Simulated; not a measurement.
Q: Es II, 98 electrons, occupied as [Hg] 5f11.25 6p5.75 7s1 (fractional occupations, a model configuration). Method: Dirac Kohn-Sham, PBE, spin-unpolarised, spherical densities, point nucleus; open shells fill j = l - 1/2 first; computed with a radial shooting solver on a logarithmic mesh with Libxc functionals. Some entries of the table are withheld. Estimate them.

orbital  occ.  eigenvalue (hartree)  r(max) (bohr)
1s1/2       2             -5107.344       0.007033
2s1/2       2             -981.5214        0.04315
2p1/2       2             -948.0492        0.03012
2p3/2       4             -743.8052        0.04002
3s1/2       2                   (1)         0.1224
3p1/2       2             -238.4082         0.1128
3p3/2       4             -190.4364         0.1323
3d3/2       4             -167.4589         0.1011
3d5/2       6             -158.1883         0.1062
4s1/2       2             -67.38008         0.2716
4p1/2       2             -60.45142         0.2670
4p3/2       4             -47.48877         0.3039
4d3/2       4             -36.76401         0.2906
4d5/2       6             -34.45444         0.3008
4f5/2       6             -20.32311         0.2516
4f7/2       8             -19.68586         0.2560
5s1/2       2             -15.55003         0.5538
5p1/2       2             -12.72283         0.5660
5p3/2       4              -9.40083         0.6398
5d3/2       4              -5.31928         0.6787
5d5/2       6              -4.82835         0.7019
6s1/2       2              -2.36036          1.166
6p1/2       2              -1.53265          1.267
6p3/2    3.75              -1.03012          1.487
5f5/2       6              -0.42640         0.8416
5f7/2    5.25              -0.36171         0.8599
7s1/2       1              -0.34796          3.071
6d3/2       0              -0.24648          2.169
6d5/2       0              -0.22474          2.330
7p1/2       0                   (2)          3.816
7p3/2       0                   (3)          4.525

A: 
(1) 3s1/2 eigenvalue (hartree): -253.5126
(2) 7p1/2 eigenvalue (hartree): -0.21951
(3) 7p3/2 eigenvalue (hartree): -0.17989

The calculation behind this needed 0.27 s (wall time) on one thread (processor not recorded).
